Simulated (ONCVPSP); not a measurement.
**Hf: ONCV pseudisation with PBE, scalar-relativistic reference atom.**

hafnium (Hf), optimised norm-conserving Vanderbilt (ONCV), made with ONCVPSP 4.0.1 (PBE, scalar-relativistic). Core [Kr] 4d10 4f14, reference 5s2 5p6 5d2 6s2. Waves: 5s+6s: rc 1.55 bohr, ncon 4, nbas 9, qcut 6.3 1/bohr, 3 projectors, debl 2.5 Ha; 5p: rc 2.10 bohr, ncon 4, nbas 7, qcut 5.8 1/bohr, 1 projector; 5d: rc 2.30 bohr, ncon 4, nbas 9, qcut 7.7 1/bohr, 1 projector. Local part: polynomial inside 1.05 bohr (lpopt 4, dvloc0 0 Ha). Core correction: Teter function, fcfact 2.75, rcfact 1.15.

All-electron outer shells of the reference configuration (PBE, scalar-relativistic, ld1.x):

| shell | level (eV) | outermost node (bohr) | outermost maximum (bohr) |
| --- | --- | --- | --- |
| 5s | -67.02 | 0.55 | 1.01 |
| 5p | -35.57 | 0.60 | 1.16 |
| 4f | -16.83 | – | 0.45 |
| 6s | -5.11 | 1.37 | 2.89 |
| 5d | -2.69 | 0.67 | 1.69 |

Q: Does the generator finish with these settings?

A: Yes, a potential is produced and its reference levels are reproduced.

Q: Estimate the cutoffs (Ha) at which the residual kinetic energy of the hardest occupied pseudo-wave falls to 1 and 0.1 mHa per electron.

A: 18 Ha and 47 Ha.

Q: What does a ghost test show?

A: No bound ghost flagged; GHOST(+) flagged for s at 298.6 eV.

Its largest configuration-test error is +18 meV (5s2 5p6 5d2 6s0). 2 of 4 tests not solved or not reliable.

The ONCVPSP run behind this took 3.2 s on one thread (processor not recorded).
